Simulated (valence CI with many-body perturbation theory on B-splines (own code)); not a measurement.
# Rf in brief

Calculated by relativistic CI+MBPT: four valence electrons over a frozen Dirac-Fock core [Rn] 5f14, radial functions for each j: 7 s, 7 p, 8 d, 6 f, 4 g, 1 h, with the one-electron correlation potential Σ1 (screened to all orders), the two-electron term Σ2, the three-electron term Σ3, Breit, model QED; selected single and double excitations, second order for the rest, scaled by the run's own slope (own B-spline code, finite nucleus).

With an open or low-lying d shell, typical errors are a few hundred cm⁻¹, and configurations can be misplaced against each other by 1,000 to 3,000. Among the levels kept, up to 310 cm⁻¹ of a level comes from second order outside the variational space, and about a tenth of that is noise between levels of different J, which matters for small intervals.

Names give the largest LS component (configuration and term), which can be under half, so a name can repeat, a term be missing and a line seem to break the LS rules; names also repeat where a configuration has a term twice.

Rates and lifetimes use the calculated energies. Strong lines usually hold to 10 to 20 %, long lifetimes can be off by a factor of two.

Q: What is the ground level?

A: 6d2 7s2 3F_2, composition 76 % 6d2 7s2 3F + 13 % 6d2 7s2 1D, g = 0.727.

Q: Where does the other parity begin?

A: At 6d 7s2 7p 3F°_2, 0.4171 eV.

Q: How is the term 3F of the ground level split?

A: J = 2 at 0.0000, J = 3 at 0.5849, J = 4 at 1.016 eV.

Q: What are the static dipole polarisabilities of the lowest levels?

A: 6d2 7s2 3F_2 106 (tensor 4.0) bohr³, of which the core gives 4.61. The recommended value for the atom is 112 ± 10 bohr³ (Schwerdtfeger and Nagle, table of static dipole polarizabilities (2023 update)).

Q: How well does LS coupling describe the low levels?

A: Among the lowest 20 levels the leading LS term, summed over configurations, holds 75 % on average. For single configurations the figures are 62 % in LS and 70 % in jj coupling. Terms mix most in the J = 2 level at 1.469 eV, where the leading one holds 36 %.

Cost: the run behind this needed 2.9 min of wall time on one thread of Arm Neoverse V2. The host was shared with other jobs, which can slow a run.
